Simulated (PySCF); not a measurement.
A PySCF script (with the pyscf-properties extension) for the NMR shieldings of SMILES C(=C)(/C=C\F)CB(O)O, C₅H₈BFO₂, on a GFN2-xTB geometry:

```python
import basis_set_exchange as bse
import numpy as np
from pyscf import gto, dft
from pyscf.prop import nmr

atoms = """
C     1.524584   -1.358345    0.930663
C     0.850717   -0.536161    0.122513
C     1.471607    0.724077   -0.259557
C     1.028596    1.699036   -1.044238
F    -0.170450    1.709960   -1.667970
C    -0.528039   -0.879576   -0.365387
B    -1.649987   -0.173208    0.554992
O    -2.249625    1.005563    0.262290
O    -2.003554   -0.803613    1.693966
H     2.503057   -1.112599    1.307991
H     1.108301   -2.298368    1.245947
H     2.457722    0.889127    0.153062
H     1.582298    2.598301   -1.270075
H    -0.656465   -1.958961   -0.299925
H    -0.636249   -0.592518   -1.410370
H    -1.975017    1.436670   -0.546449
H    -2.664493   -0.337355    2.207666
"""
names = dict.fromkeys(["C", "F", "B", "O", "H"], "pcSseg-1")
basis = {el: gto.basis.parse(bse.get_basis(n, elements=[el], fmt="nwchem")) for el, n in names.items()}
mol = gto.M(atom=atoms, basis=basis, charge=0, verbose=0)
mf = dft.RKS(mol, xc="PBE0")
mf.grids.level = 2
mf.grids.alignment = dft.numint.BLKSIZE   # the property module wants whole blocks of grid points
mf.conv_tol = 1e-9
mf.kernel()

calc = nmr.RKS(mf)   # GIAO
C = mf.mo_coeff
Co = C[:, mf.mo_occ > 0]
resp = mf.gen_response(singlet=True, hermi=2)
def vind(x):   # induced exchange potential for any number of trial vectors
    d = np.einsum("pi,xij,qj->xpq", C, 2 * x.reshape(-1, C.shape[1], Co.shape[1]), Co, optimize=True)
    return np.einsum("xpq,pi,qj->xij", resp(d - d.transpose(0, 2, 1)), C, Co, optimize=True).ravel()
mo1, _ = nmr.rhf.solve_mo1(calc, with_cphf=vind)
sigma = calc.kernel(mo1)
for i, s in enumerate(sigma):   # ppm
    print("%2d %-2s %9.2f" % (i, mol.atom_pure_symbol(i), np.trace(s) / 3))
```

Problem. What does it print?

Solution. 
```
 0 C      61.65
 1 C      38.90
 2 C      64.36
 3 C      31.81
 4 F     307.79
 5 C     160.04
 6 B      72.75
 7 O     205.67
 8 O     218.76
 9 H      26.46
10 H      26.40
11 H      26.22
12 H      25.06
13 H      29.70
14 H      29.60
15 H      26.62
16 H      27.75
```

These numbers come from an equivalent density-fitted implementation of the same equations, which agrees with the script to about 0.01 ppm for H and up to a few tenths of a ppm for heavy atoms, so last digits may differ.

Size and cost of the density-fitted run: 193 basis functions, 26 s wall time on 1 thread of an Arm Neoverse V2, shared host.
